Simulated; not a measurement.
Neutral bohrium, configuration [Hg] 5f14 6p5 6d5 7s2 7d1 (not the ground configuration). Method: scalar-relativistic Kohn-Sham, XLYP, spin-unpolarised, spherical densities, finite nucleus; Fermi nuclear charge, rms radius 5.97 fm (estimated from 0.836 A^(1/3) + 0.57 fm); computed with a radial shooting solver on a logarithmic mesh with Libxc functionals.

Local quantities along the radius. ELF = 1/(1 + alpha^2) is the electron localisation function; alpha = (tau - tau_W)/tau_unif compares the Pauli kinetic energy density with that of the uniform gas; -r V(r) is the screened charge that the Kohn-Sham potential presents (atomic units); 4 pi r^2 rho is in e/bohr. tau is taken from the large components.

r (bohr),ELF,alpha,-r V(r),4 pi r^2 rho
0.0008021,1.000,0.01593,106.4,40.59
0.001141,1.000,0.02059,106.1,58.98
0.001635,0.999,0.02848,105.7,83.35
0.002343,0.998,0.04281,105.0,112.1
0.003332,0.995,0.07107,104.2,140.1
0.004776,0.981,0.1377,103.1,160.5
0.006791,0.913,0.3080,101.6,163.5
0.009733,0.631,0.7640,99.48,149.5
0.01384,0.345,1.377,96.78,140.0
0.01984,0.464,1.075,93.19,165.5
0.02843,0.730,0.6082,88.60,212.8
0.04043,0.667,0.7068,82.92,210.6
0.05795,0.353,1.355,75.81,174.9
0.0824,0.588,0.8374,67.67,206.8
0.1181,0.627,0.7707,58.17,197.0
0.1679,0.342,1.388,48.10,145.5
0.2407,0.698,0.6571,37.77,166.1
0.345,0.405,1.211,28.10,89.28
0.4906,0.511,0.9777,19.81,65.15
0.7031,0.590,0.8328,12.62,52.03
0.9998,0.446,1.114,7.645,25.68
1.433,0.436,1.137,4.488,11.53
2.038,0.362,1.329,2.699,4.843
2.921,0.392,1.245,1.711,1.765
4.186,0.076,3.477,1.170,0.3521
5.952,0.004,15.21,0.7983,0.09301
8.532,0.026,6.098,0.7288,0.1077
12.13,0.027,6.009,0.5578,0.07512
17.39,0.008,11.29,0.4003,0.02035
24.72,0.001,42.97,0.3014,0.001927

On this mesh the ELF has minima near r = 0.014, 0.058, 0.17, 0.41 bohr, which separate the shells, and maxima near 0.034 (0.75), 0.099 (0.70), 0.24 (0.70), 0.58 (0.65), 1.2 (0.46), 2.9 (0.39).

Timing: the calculation behind this took 0.21 s of wall time on one thread of AMD EPYC 7R43. The host was shared with other jobs, which can slow a run.
